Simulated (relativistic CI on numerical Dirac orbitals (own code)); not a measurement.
Radial Dirac CI calculation of Ts34+.

Command:

```sh
python run_levels.py task.json out
```

Input:

```
atom Ts  Z=117  charge=34  electrons=83
nucleus A=294  rms_radius_fm=6.1289
hamiltonian dirac-coulomb  breit=on  qed=on  c_scale=1
orbitals kli  potential=per-configuration
slater_scale 1
correlation none
mixing on
grid step=0.008 r_max=11.1
scf mixing=0.4 start=green max_iterations=20 tolerance=2e-08 node_fill=0.05
configurations
  [Xe] 4f14 5d10 5f3 6s2
  [Xe] 4f14 5d10 5f5
  [Xe] 4f14 5d10 5f4 6s
end
```

Output:

```
SCF 1: [Xe] 4f14 5d10 5f3 6s2
 iter      energy (Ha)   residual   last orbital (Ha)
    1    -52238.659856   9.96e+00    -63.00600
    2    -52809.151786   4.94e+00    -49.34199
    3    -52978.316594   4.94e-01    -38.42741
    4    -52980.572153   1.99e-01    -38.74471
    5    -52980.570168   1.93e-01    -38.41791
    6    -52980.754727   2.53e-02    -37.98169
    7    -52980.754404   9.77e-03    -37.89945
    8    -52980.754686   6.07e-03    -37.87205
    9    -52980.754650   2.39e-03    -37.84604
   10    -52980.754640   1.55e-03    -37.84017
   11    -52980.754624   9.64e-05    -37.83003
   12    -52980.754623   1.03e-06    -37.82935
   13    -52980.754623   1.37e-07    -37.82935
   14    -52980.754623   3.05e-09    -37.82935
SCF 2: [Xe] 4f14 5d10 5f5
 iter      energy (Ha)   residual   last orbital (Ha)
    1    -52216.056289   1.00e+01    -77.87383
    2    -52805.982727   4.95e+00    -54.97083
    3    -52978.782676   4.85e-01    -38.26019
    4    -52980.808366   3.11e-01    -38.95241
    5    -52981.404458   2.10e-02    -37.87004
    6    -52981.404499   3.74e-03    -37.82388
    7    -52981.405402   3.93e-04    -37.82080
    8    -52981.405442   7.15e-05    -37.82169
    9    -52981.405436   2.00e-05    -37.82159
   10    -52981.405434   2.68e-07    -37.82154
   11    -52981.405434   5.65e-08    -37.82154
   12    -52981.405434   2.16e-10    -37.82154
SCF 3: [Xe] 4f14 5d10 5f4 6s
 iter      energy (Ha)   residual   last orbital (Ha)
    1    -52227.510935   1.00e+01    -63.00600
    2    -52807.713334   4.95e+00    -49.26385
    3    -52978.619533   4.98e-01    -38.32996
    4    -52980.983600   2.36e-01    -38.68132
    5    -52980.975381   1.83e-01    -38.29098
    6    -52981.139898   2.64e-02    -37.86661
    7    -52981.139893   2.70e-02    -37.86264
    8    -52981.139428   2.27e-02    -38.22500
    9    -52981.139608   1.12e-02    -38.14143
   10    -52981.139761   7.88e-05    -38.06096
   11    -52981.139753   4.24e-04    -38.06350
   12    -52981.139752   1.17e-06    -38.06046
   13    -52981.139752   4.69e-07    -38.06045
   14    -52981.139752   1.17e-07    -38.06045
   15    -52981.139752   3.99e-09    -38.06045
orbital energies (Ha): 5s -70.8237  5p1/2 -66.4457  5p3/2 -54.8351  5d3/2 -48.2047  5d5/2 -46.4776  5f5/2 -38.3309  5f7/2 -37.8599  6s -37.8293
configuration averages (Ha): Dirac-Coulomb, Breit, QED
  5f3 6s2                     -52980.754623   95.239541   66.495858
  5f5                         -52981.405434   95.155070   66.419152
  5f4 6s                      -52981.139753   95.196992   66.457362
levels: no., configuration, term, J, E (cm-1), weight
   1 5f5                    4G*  5/2              0.0  0.35
   2 5f5                    6H*  7/2          72496.7  0.42
   3 5f5                    6H*  5/2          78689.7  0.32
   4 5f5                    4F*  3/2          82472.2  0.37
   5 5f5                    6F*  1/2          90870.2  0.39
   6 5f5                    2L*  15/2         97730.5  0.28
   7 5f5                    6H*  9/2          98530.5  0.26
   8 5f5                    4I*  11/2        105552.3  0.21
   9 5f5                    2K*  13/2        109179.6  0.21
  10 5f5                    6F*  7/2         113306.6  0.20
  11 5f4 6s                 6I   7/2         117647.7  0.47
  12 5f5                    2G*  9/2         125486.1  0.17
  13 5f4 6s                 6I   9/2         133255.9  0.22
  14 5f5                    4P*  5/2         133786.1  0.19
lowest total energy -52821.240257 Ha
end: converged
```

Against the reference input this run has: iteration limit 20, grid step 0.008, end of the grid at 11.1 bohr. The reference run ends at -52821.239992 Ha with Breit and QED terms.

Levels that differ in their count of f electrons can be misplaced by tens of thousands of cm⁻¹.
